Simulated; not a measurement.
Coupled-cluster diagnostics for B(NH2tBu)Cl3 (C4H11BCl3N).

Geometry of the singlet (PBE-D4/def2-SVP):

| atom | x (Å) | y (Å) | z (Å) |
| --- | --- | --- | --- |
| B1 | 1.000 | 1.748 | 1.193 |
| N2 | 0.774 | 0.188 | 0.713 |
| C3 | -0.237 | -0.388 | -0.279 |
| C4 | 0.016 | -1.906 | -0.289 |
| C5 | -1.662 | -0.095 | 0.199 |
| C6 | 0.009 | 0.196 | -1.673 |
| H7 | 1.720 | -0.095 | 0.401 |
| H8 | 0.651 | -0.309 | 1.613 |
| H9 | 1.049 | -2.145 | -0.619 |
| H10 | -0.682 | -2.402 | -0.991 |
| H11 | -0.144 | -2.353 | 0.714 |
| H12 | -1.834 | -0.467 | 1.229 |
| H13 | -1.879 | 0.989 | 0.193 |
| H14 | -2.377 | -0.608 | -0.474 |
| H15 | -0.189 | 1.282 | -1.701 |
| H16 | 1.055 | 0.034 | -2.006 |
| H17 | -0.661 | -0.311 | -2.395 |
| Cl18 | 2.429 | 1.531 | 2.369 |
| Cl19 | -0.506 | 2.338 | 2.061 |
| Cl20 | 1.468 | 2.774 | -0.257 |

Correlated methods freeze 21 core orbitals.

Q: Estimate the CCSD(T) correlation energy, the shares of MP2 and (T), T1 and the reference's ⟨S²⟩ for: charge 0, singlet, own geometry in def2-TZVPP; and the rough time on 2 threads of AMD EPYC 7R13 on a shared host and a share (18 GiB) of an NVIDIA H100 80GB HBM3.

A: 
| state | basis | correlation (eV) | MP2 share (%) | (T) share (%) | T1 | ⟨S²⟩ (pure) | wall time |
| --- | --- | --- | --- | --- | --- | --- | --- |
| charge 0, singlet, own geometry | def2-TZVPP | -48.518 | 90.7 | 4.2 | 0.009 | 0.00 (0.00) | 2.3 min |
Customary marks for T1 are 0.02 (closed shells), 0.045 (open shells) and about 0.05 (3d metals). T1 stays under 0.02 throughout.
